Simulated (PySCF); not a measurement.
Where the electron goes

NiCpH(PH3), C₅H₉NiP (singlet state).
Geometry (PBE0-D3(BJ)/def2-SVP, Å), atoms numbered from 1 in this order:
```
atom  x, y, z in Å
Ni1    0.171   -0.056   -0.504
C2     1.688   -0.050    0.863
C3     0.818   -1.138    1.205
C4    -0.454   -0.587    1.453
C5    -0.358    0.845    1.336
C6     0.975    1.180    1.025
H7     2.741   -0.142    0.603
H8     1.088   -2.192    1.215
H9    -1.358   -1.139    1.707
H10   -1.179    1.545    1.489
H11    1.378    2.180    0.877
H12    1.004   -0.249   -1.681
P13   -1.277   -0.053   -1.979
H14   -1.184    0.891   -3.038
H15   -2.664    0.135   -1.705
H16   -1.423   -1.205   -2.800
```

Level of theory: TDDFT CAM-B3LYP/def2-SVPD, vertical, gas phase, core orbitals frozen in the response (PySCF 2.14.0, density-fitted response routines).

Frontier orbitals with the atoms that hold most of them (Löwdin shares over 4%, at most four atoms; ? is withheld):

| orbital | ε (eV) | atoms |
| --- | --- | --- |
| LUMO+2 | 1.38 | P13 32%, Ni1 27%, H14 9%, H16 9% |
| LUMO+1 | 1.08 | Ni1 33%, P13 19%, H16 11%, H14 10% |
| LUMO | 0.01 | ? |
| HOMO | ? | Ni1 36%, C6 15%, C3 14%, C4 9% |
| HOMO-1 | -7.99 | ? |
| HOMO-2 | -8.46 | Ni1 50%, C2 14%, P13 8%, C5 6% |
| HOMO-3 | -8.77 | Ni1 91% |

Task: Give the leading atoms of the LUMO.

Result: Ni1 (bonded to 5 C, P and H) 43%; P13 (bonded to Ni and 3 H) 12%; H12 (bonded to Ni) 11%; H15 (bonded to P) 8%. By element: nickel 43%, hydrogen 19% or more, phosphorus 12%.

Task: Give the leading atoms of the HOMO-1.

Result: Ni1 (bonded to 5 C, P and H) 49%; C5 (bonded to 2 C, Ni and H) 11%; C4 (bonded to 2 C, Ni and H) 10%; H12 (bonded to Ni) 8%. By element: nickel 49%, carbon 21% or more, hydrogen 8% or more.

Task: What is the HOMO energy, and the HOMO–LUMO gap?

Result: ε(HOMO) = -6.82 eV; the gap is 6.83 eV (0.2511 hartree).

Task: How does S1 compare with the orbital gap of 6.83 eV?

Result: S1 is at 2.32 eV (f = 0.0000), 4.51 eV below the gap, made of HOMO→LUMO (79%), HOMO-4→LUMO (11%). 

Task: Give energy, strength and leading configuration of S1 and S6, and follow the Löwdin shares of the leading atoms from the occupied to the empty orbital.

Result: 
- S1 (2.32 eV, f 0.0000), HOMO→LUMO (79%): Ni1 36% → 43%, C6 15% → at most 9%, P13 at most 10% → 12%; the Löwdin share of nickel is 36% in HOMO and 43% in LUMO
- S6 (5.16 eV, f 0.0010), HOMO→LUMO+1 (77%): Ni1 36% → 33%, C6 15% → at most 11%, P13 at most 10% → 19%; the Löwdin share of nickel is 36% in HOMO and 33% in LUMO+1

The TDDFT CAM-B3LYP/def2-SVPD run behind this (16 atoms in its input) took 2.3 min of wall time on one thread of AMD EPYC 9B45, with a peak memory of 1.4 GiB. The host was shared with other jobs, which can slow a run.
